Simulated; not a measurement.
Task: Charge is removed step by step from the 3d5/2 level of Mt, starting from [Ar] 3d(3/2: 4, 5/2: 6) 4s2 4p6 4d10 4f14 5s2 5p6 5d10 5f14 6s2 6p6 6d7 7s2. Level of theory: Dirac Kohn-Sham, PBEsol, spin-unpolarised, spherical densities, point nucleus; open shells fill j = l - 1/2 first (a radial shooting solver on a logarithmic mesh with Libxc functionals). At the starting occupation the eigenvalue is -5641.2 eV. Estimate the energy to remove one whole electron from this level, the eigenvalue at the end, and how far E(n) bends from a straight line.

Result: Delta-SCF 5700.4 eV; final eigenvalue -5760.3 eV; the deviation from the straight line is -14.884 eV at 0.5 electron removed, the largest on the grid computed. Slater's transition state (half an electron removed) gives 5700.3 eV. Integrating minus the eigenvalue over the occupation (Janak's theorem) gives 5700.4 eV. The mean slope of the eigenvalue, de/dn, is 119 eV per electron.

Time and hardware: 9 timed runs behind this needed 0.3 to 0.31 s of wall time each (median 0.31 s), on one thread (processor not recorded).
